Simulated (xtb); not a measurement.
Intended: H$_{4}$Cl$_{2}$Ga$_{2}$, singlet, at a GFN2-xTB geometry (such geometries of metal compounds can be far from the true shape), xtb 6.7.1 with GFN2-xTB.

Here is a job for xtb.
```
$ xtb mol.xyz --gfn 2 --chrg 0 --uhf 0 --json

# file mol.xyz
8
Ga    1.62823657   -0.00036329   -0.00619101
Ga   -1.62823657    0.00036329    0.00619101
Cl    0.00032830    1.60113949   -0.00761274
H     2.36593194    0.00596088    1.35574437
H     2.35555095   -0.00701433   -1.37369677
Cl   -0.00032830   -1.60113949    0.00761274
H    -2.35555095    0.00701433    1.37369677
H    -2.36593194   -0.00596088   -1.35574437
```

What the program printed (banner, timings and long lists left out):

```
########################################################################
[ERROR] Program stopped due to fatal error
-2- reading geometry input 'mol.xyz' failed
-1- Error: Atom number missmatch in xyz file
 --> mol.xyz:1:1
  |
1 | 8
  | ^ found 7 atoms in input
  |
########################################################################
```

Diagnose this run.

The XYZ file lacks its comment line. The program stops before any SCF cycle: `-1- Error: Atom number missmatch in xyz file`. Mend: add the second line.
```diff
 8
+
```
The mended run converges to -13.68892 Eh.
